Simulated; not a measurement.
MoMe6 (C₆H₁₈Mo). Charge 0, multiplicity 1. Geometry r2SCAN-D4/def2-SVP; atoms count from 1.

```xyz
25

Mo    0.0047    0.1735    0.1449
C     1.4680   -0.8297   -1.1311
H     1.0952   -1.6194   -1.7948
H     2.1873   -1.2696   -0.4169
H     1.9947   -0.0679   -1.7300
C     1.7803    1.2884    0.4214
H     2.6977    0.7402    0.6795
H     1.4977    1.9365    1.2753
H     1.9771    1.9336   -0.4514
C    -0.4979   -1.9492    0.2698
H    -0.3496   -2.5532   -0.6336
H    -1.5715   -1.9511    0.5317
H     0.0643   -2.3980    1.1058
C    -0.3993   -0.1416    2.1965
H     0.4517   -0.6509    2.6799
H    -1.3312   -0.6555    2.4719
H    -0.4387    0.9004    2.5729
C    -1.0642   -0.2662   -1.7099
H    -2.1423   -0.1015   -1.5457
H    -0.9116   -1.2581   -2.1525
H    -0.6979    0.5025   -2.4142
C    -1.2899    1.8260   -0.1091
H    -1.2976    2.3356   -1.0831
H    -0.9044    2.5257    0.6595
H    -2.3226    1.5495    0.1632
```

In the def2 sets Mo takes a core potential; there is no spin–orbit coupling.

Estimate the Mulliken populations from the PBE0/def2-TZVP orbitals of the program.


| atom | charge (e) | d electrons |
| --- | --- | --- |
| Mo1 | 0.88 | 4.15 |
| C2 | -0.51 | – |
| H3 | 0.12 | – |
| H4 | 0.15 | – |
| H5 | 0.14 | – |
| C6 | -0.66 | – |
| H7 | 0.15 | – |
| H8 | 0.15 | – |
| H9 | 0.16 | – |
| C10 | -0.51 | – |
| H11 | 0.12 | – |
| H12 | 0.15 | – |
| H13 | 0.14 | – |
| C14 | -0.66 | – |
| H15 | 0.16 | – |
| H16 | 0.15 | – |
| H17 | 0.15 | – |
| C18 | -0.51 | – |
| H19 | 0.14 | – |
| H20 | 0.12 | – |
| H21 | 0.15 | – |
| C22 | -0.66 | – |
| H23 | 0.15 | – |
| H24 | 0.15 | – |
| H25 | 0.16 | – |
Mulliken values depend strongly on the basis.

And the Mayer bond orders between heavy atoms (over 0.3)?

Mo1–C2 0.95 (2.19 Å); Mo1–C6 0.98 (2.11 Å); Mo1–C10 0.95 (2.18 Å); Mo1–C14 0.98 (2.11 Å); Mo1–C18 0.95 (2.19 Å); Mo1–C22 0.98 (2.11 Å).
